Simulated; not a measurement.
Reactions of C$_{7}$H$_{8}$FIn, SMILES `[CH3][In]([F])[c]1ccccc1`.

Calculated with an electronic-structure code (gas phase, PBE0-D4/def2-TZVP geometries, no zero-point term in ΔE). CBS: MP2 limit from def2 TZ/QZ plus the TZ coupled-cluster correction, frozen cores. This one scheme is used for every species. DFT in def2-TZVPP. def2 core potentials past Kr. For I, In, Se, Zr outer-core shells are correlated without core-valence functions, which leaves a few kJ/mol of doubt a bond. Scalar relativity is left out up to krypton. One conformer a species, not always the lowest. Close contacts that the SMILES don't draw, and that count in the energies: O···In 2.38 Å in `[CH3][In]([F])[O][Si](O)(O)O`.

```json
{"reaction": "`[CH3][In]([F])[c]1ccccc1` + `CC(C)CO` → `[CH3][In]([OH])[F]` + `CC(C)Cc1ccccc1`", "B2PLYP (eV)": "-0.93", "HF/CBS(def2) (eV)": "-0.88"}
{"reaction": "`[CH3][In]([F])[c]1ccccc1` + `[F][Zr]([F])([F])[SeH]` → `[CH3][In]([F])[SeH]` + `[F][Zr]([F])([F])[c]1ccccc1`", "B2PLYP (eV)": "0.10", "HF/CBS(def2) (eV)": "0.00"}
{"reaction": "`[CH3][In]([F])[c]1ccccc1` + `[SiH3]I` → `[CH3][In]([F])[SiH3]` + `Ic1ccccc1`", "B2PLYP (eV)": "0.83", "HF/CBS(def2) (eV)": "1.01"}
{"reaction": "`[CH3][In]([F])[c]1ccccc1` + `C=CC#N` → `[CH3][In]([F])[C]#N` + styrene", "B2PLYP (eV)": "-0.34", "HF/CBS(def2) (eV)": "-0.52"}
{"reaction": "`[CH3][In]([F])[c]1ccccc1` + `[CH3][AlH][I]` → `[CH3][In]([F])[I]` + `[CH3][AlH][c]1ccccc1`", "B2PLYP (eV)": "-0.03", "HF/CBS(def2) (eV)": "-0.19"}
{"reaction": "`[CH3][In]([F])[c]1ccccc1` + orthosilicic acid → `[CH3][In]([F])[O][Si](O)(O)O` + benzene", "B2PLYP (eV)": "-0.86", "HF/CBS(def2) (eV)": "-0.92"}
```

Task: Give the CCSD(T)/CBS values in the same order. (Estimate.)

Result: The calculation gave: -0.98, 0.11, 0.88, -0.34, 0.00, -0.95 eV.

Largest T1 diagnostic: 0.016, for `[F][Zr]([F])([F])[SeH]`.

Wall times of runs on species here (5 to 24 atoms): PBE0-D4/def2-TZVPP single point (19 runs), 0.95 to 12 s each on 2 to 4 threads, plus one NVIDIA H100 GPU for 7 of the runs; PBE0-D4/def2-TZVP vibrational analysis (14 runs), 30 s to 4.8 min each on 2 to 4 threads, plus one NVIDIA H100 GPU for 4 of the runs. They ran on various AMD EPYC, Arm Neoverse and Intel Xeon processors (where recorded). Some hosts and some GPUs were shared with other jobs. The program was a development build.
